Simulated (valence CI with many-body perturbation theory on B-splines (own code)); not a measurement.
# Th LIX: one-electron terms

Calculated by relativistic CI+MBPT: four valence electrons over a frozen Dirac-Fock core [Ar] 3d10, a basis of 11 s, 11 p, 10 d, 8 f, 5 g, 2 h functions for each j, with the one-electron correlation potential Σ1 (screened to all orders), the two-electron term Σ2, the three-electron term Σ3, Breit, model QED; selected single and double excitations, second order for the rest, scaled by the run's own slope (own B-spline code, finite nucleus).

The last digits are not significant, and no measured levels were compared; by estimate large intervals hold to a few tenths of a per cent, small ones and those within an open d or f shell to about a per cent. Among the levels kept, up to 430 cm⁻¹ of a level comes from second order outside the variational space, and about a tenth of that is noise between levels of different J, which matters for small intervals.

These are the spectroscopic orbitals of the CI (the correlating ones are not listed), shaped by the core and the other valence electrons. h is the expectation value of the core's Dirac-Fock operator, without the valence repulsion; Σ1 is computed up to l = 3 at one energy for each symmetry, that of its lowest orbital but kept below the first core excitation, so for empty shells it is not the orbital's own correlation shift; Breit and QED include the response of the core.

```
Orbital  h (hartree)  Σ1 (cm⁻¹)  Breit (cm⁻¹)  QED (cm⁻¹)  ⟨r⟩ (bohr)
  4s1/2      -158.73     -16463         33672       25670      0.2977
  5s1/2       -95.61      -6063         15184       11930      0.4961
  6s1/2      -63.884      -2967          7955        6416      0.7467
  7s1/2      -45.691      -1700          4747        3856       1.047
  8s1/2      -34.294      -1071          3061        2498       1.399
  9s1/2      -26.684       -720          2089        1710       1.801
  4p1/2      -153.54     -17921         52663        2980      0.2925
  5p1/2      -93.059      -6642         23995        1401      0.4953
  6p1/2      -62.462      -3297         12718         767      0.7490
  7p1/2       -44.82      -1903          7651         465       1.053
  8p1/2      -33.723      -1204          4960         303       1.408
  9p1/2       -26.29       -813          3399         209       1.814
  4p3/2       -142.9     -14225         27900        4410      0.3160
  5p3/2      -87.999      -5694         12986        2098      0.5253
  6p3/2      -59.662      -2924          7957        1162      0.7854
  7p3/2       -43.11      -1719          4839         710       1.096
  8p3/2      -32.602      -1101          3162         466       1.458
  9p3/2      -25.516       -750          2180         322       1.870
  4d3/2       -135.3     -17029         23662        -941      0.3015
  5d3/2      -84.326      -6587         11142        -404      0.5170
  6d3/2      -57.615      -3362          6140        -213      0.7826
  7d3/2      -41.853      -1973          3751        -127       1.099
  8d3/2      -31.776      -1264          2460       -81.6       1.466
  4d5/2      -133.09     -15587         15156         166      0.3078
  5d5/2      -83.239      -6031          6853         122      0.5247
  6d5/2      -57.001      -3081          3801        80.0      0.7918
  7d5/2      -41.472      -1810          2301        53.4       1.110
  8d5/2      -31.523      -1161          1500        36.9       1.478
  4f5/2      -125.15     -16154         10648        -803      0.2754
  5f5/2      -79.672      -5286          4507        -379      0.4995
  6f5/2      -55.056      -2647          2357        -211      0.7724
  7f5/2      -40.289      -1559          1406        -130       1.096
  4f7/2      -124.48     -15078          4975        -327      0.2781
  5f7/2      -79.303      -4960          2164        -139      0.5027
  6f7/2      -54.837      -2499          1173       -73.7      0.7762
  7f7/2       -40.15      -1478           710       -44.2       1.100
  5g7/2      -77.351                      575        -103      0.4536
  6g7/2      -53.749                      460       -69.6      0.7300
  7g7/2       -39.48                      320       -47.0       1.057
  5g9/2      -77.191                     69.8         7.3      0.4551
  6g9/2      -53.654                     58.2        -5.0      0.7318
  7g9/2       -39.42                     37.8        -6.0       1.059
  6h9/2      -53.427                                           0.6559
 6h11/2      -53.367                                           0.6571
```

Among the shells of the start configuration 4s2 4p2, Σ1 is largest in size for 4p1/2, where it is 0.053 % of h.

Lowest root of each symmetry, sizes in configuration state functions:

```csv
J,Parity,Roots,Reference,Variational,Second order,Change by selected CI (cm⁻¹),Change by second order (cm⁻¹)
0,even,12,43,22159,48380,-6997,0
1,even,18,88,32000,211541,-6073,-29
2,even,27,127,31998,366257,-6678,-103
3,even,19,108,31996,407420,-8261,-147
4,even,13,91,31980,352786,-13031,-193
5,even,4,52,31993,304480,-6848,-34
0,odd,8,43,22536,67670,-5895,-2
1,odd,21,114,32000,264727,-6632,-62
2,odd,27,145,31994,372540,-5392,-135
3,odd,24,140,31997,473655,-10316,-220
4,odd,17,113,31989,454291,-8765,-213
5,odd,7,76,31987,327657,-12519,-151
6,odd,2,41,25921,227260,-11666,-27
```

Time and hardware: a run of the calculation behind this took 2.7 min of wall time on one thread of Arm Neoverse V2. The host was shared with other jobs.
